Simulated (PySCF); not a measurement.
H2BeO2, singlet, geometry from GFN2-xTB (such geometries of metal compounds can be far from the true shape).

The PySCF input:
```python
from pyscf import gto, scf
from pyscf.geomopt import geometric_solver
from pyscf.hessian import thermo

mol = gto.Mole()
mol.atom = '''
    Be    0.000984   -0.012223   -0.002060
    O     1.016366    0.231914   -0.911399
    H     1.700050    0.445902   -1.518987
    O    -1.015826   -0.238629    0.910267
    H    -1.708308   -0.343285    1.536281
'''
mol.basis = '6-31g'
mol.charge = 0
mol.spin = 0
mol.verbose = 3
mol.build()

def method(m):
    mf = scf.RHF(m)
    return mf

conv, mol_eq = geometric_solver.kernel(method(mol), maxsteps=100, convergence_set='GAU_TIGHT')
print('optimisation converged:', conv)
print(mol_eq.tostring(format='xyz'))
mf = method(mol_eq)
mf.kernel()
hess = mf.Hessian().kernel()
freq = thermo.harmonic_analysis(mf.mol, hess)
print('frequencies / cm-1', freq['freq_wavenumber'].round(1))
th = thermo.thermo(mf, freq['freq_au'], 298.15, 101325)
thermo.dump_thermo(mf.mol, th)
```

Q: What does this run give for the nuclear repulsion energy, harmonic frequencies (imaginary ones negative), total energy at the end of the optimisation, HOMO-LUMO gap, zero-point energy, number of basis functions?

A: 
| Property | Result |
|---|---|
| nuclear repulsion energy | 49.6626 Eh |
| harmonic frequencies (imaginary ones negative) | 257, 257, 262, 262, 426, 426, 802, 1694, 4359, 4361 cm⁻¹ |
| total energy at the end of the optimisation | -165.6037 Eh |
| HOMO-LUMO gap | 17.22 eV |
| zero-point energy | 18.7 kcal/mol |
| number of basis functions | 31 |
